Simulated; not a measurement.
Reactions of CH4BrInO, SMILES `C[O][InH][Br]`.

Isolated molecules relaxed with PBE0-D4/def2-TZVP; ΔE leaves out vibrations. CCSD(T)/CBS adds triple-zeta CCSD(T) − MP2 to the extrapolated MP2 energy (def2 sets, frozen cores). This one scheme is used for every species, atoms too. Functionals use def2-TZVPP. No spin–orbit coupling; open shells (•) take unrestricted orbitals. Spin–orbit coupling would lower the free atoms: clearly for Br. Elements past krypton have def2 core potentials. For Br, In, Mg outer-core shells are correlated without core-valence functions, so the limit isn't a true one: a few kJ/mol of doubt a bond, and 10 to 20 or more in all where bonds break to atoms. Scalar relativity is left out up to krypton. One conformer a species, not always the lowest.

```csv
reaction,PBE-D4 (eV),r2SCAN-D4 (eV),CCSD/CBS(def2) (eV)
`C[O][InH][Br]` + H₂ → `C[O][InH2]` + HBr,1.24,1.31,1.31
`C[O][InH][Br]` + H₂O → `[OH][InH][Br]` + CH₃OH,0.04,0.04,0.05
`C[O][InH][Br]` + `C[O][AlH2]` → `C[O][InH][O]C` + `[AlH2][Br]`,0.89,0.93,0.92
`C[O][InH][Br]` → `[CH3][In]([OH])[Br]`,-0.93,-0.94,-1.00
`C[O][InH][Br]` → Br• + `C[O][InH]`•,3.77,3.80,3.92
`C[O][InH][Br]` + `Br[SiH]1C=N1` → `[Br][InH][Br]` + `CO[SiH]1C=N1`,-0.97,-1.08,-1.15
`C[O][InH][Br]` + `CCCO[SiH3]` → `[SiH3][O][InH][Br]` + `CCCOC`,-0.29,-0.34,-0.38
`C[O][InH][Br]` + `C1=NC1` → `[Br][InH2]` + `COC1=NC1`,0.35,0.37,0.58
`C[O][InH][Br]` + `[CH3][Mg][NH2]` → `[NH2][InH][Br]` + `C[O][Mg][CH3]`,-0.46,-0.49,-0.55
`C[O][InH][Br]` + `CC=C=N` → `C[O][InH][CH3]` + `N=C=CBr`,1.88,2.01,2.05
```

Question: Give the CCSD(T)/CBS values in the same order. (Estimate.)

Answer: The calculation gave: 1.34, 0.07, 0.89, -1.01, 4.01, -1.08, -0.37, 0.60, -0.52, 2.01 eV.

Largest T1 diagnostic: 0.020, for `C[O][InH]`•.

Wall times of runs on species here (2 to 15 atoms): PBE-D4/def2-TZVPP single point (27 runs), 0.1 to 3.8 s each on 2 to 4 threads; PBE0-D4/def2-TZVP vibrational analysis (25 runs), 0.15 s to 3.9 min each on 2 to 4 threads, plus one NVIDIA H100 GPU for one of the runs. They ran on various AMD EPYC, Arm Neoverse and Intel Xeon processors (where recorded). Some hosts and some GPUs were shared with other jobs. The program was a development build.
